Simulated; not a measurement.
Values are calculated unless marked as measured or tabulated.
The mendelevium ion Md15+, 86 electrons, occupied as [Hg] 5f6. Code: a radial shooting solver on a logarithmic mesh with Libxc functionals. Model: Dirac Kohn-Sham, relativistic LDA (MacDonald-Vosko exchange, VWN5 correlation), spin-unpolarised, spherical densities, finite nucleus; open shells fill j = l - 1/2 first; Fermi nuclear charge, rms radius 5.89 fm (estimated from 0.836 A^(1/3) + 0.57 fm).

Unscreened Slater integrals over Kohn-Sham orbitals (eV). Large and small components are both included. Empty in this configuration: 5f7/2.

F0(5f5/2,5f5/2): 29.442
F2(5f5/2,5f5/2): 15.275
F4(5f5/2,5f5/2): 10.277
F0(5f5/2,6s1/2): 25.058
G3(5f5/2,6s1/2): 6.5035
F0(5f5/2,5d5/2): 31.533
F2(5f5/2,5d5/2): 16.224
F4(5f5/2,5d5/2): 10.914
G1(5f5/2,5d5/2): 20.120
G3(5f5/2,5d5/2): 12.725
G5(5f5/2,5d5/2): 9.1991
F0(5f5/2,5d3/2): 31.946
F2(5f5/2,5d3/2): 16.267
G1(5f5/2,5d3/2): 20.061
G3(5f5/2,5d3/2): 12.646
F0(5f5/2,5f7/2): 29.232
F2(5f5/2,5f7/2): 15.173
F4(5f5/2,5f7/2): 10.209
G2(5f5/2,5f7/2): 15.141
G4(5f5/2,5f7/2): 10.191
G6(5f5/2,5f7/2): 7.6079
F0(6s1/2,6s1/2): 22.741
F0(6s1/2,5d5/2): 26.137
G2(6s1/2,5d5/2): 4.8574
F0(6s1/2,5d3/2): 26.334
G2(6s1/2,5d3/2): 4.3461
F0(6s1/2,5f7/2): 24.948
G3(6s1/2,5f7/2): 6.6822
F0(5d5/2,5d5/2): 34.234
F2(5d5/2,5d5/2): 18.151
F4(5d5/2,5d5/2): 12.459
F0(5d5/2,5d3/2): 34.785
F2(5d5/2,5d3/2): 18.399
G2(5d5/2,5d3/2): 18.314
G4(5d5/2,5d3/2): 12.576
F0(5d5/2,5f7/2): 31.266
F2(5d5/2,5f7/2): 16.035
F4(5d5/2,5f7/2): 10.769
G1(5d5/2,5f7/2): 19.853
G3(5d5/2,5f7/2): 12.544
G5(5d5/2,5f7/2): 9.0665
F0(5d3/2,5d3/2): 35.376
F2(5d3/2,5d3/2): 18.718
F0(5d3/2,5f7/2): 31.665
F2(5d3/2,5f7/2): 16.055
G3(5d3/2,5f7/2): 12.394
G5(5d3/2,5f7/2): 8.9533
F0(5f7/2,5f7/2): 29.027
F2(5f7/2,5f7/2): 15.081
F4(5f7/2,5f7/2): 10.150
F6(5f7/2,5f7/2): 7.5780

Timing: the calculation behind this needed 0.16 s (wall time) on one thread (processor not recorded).
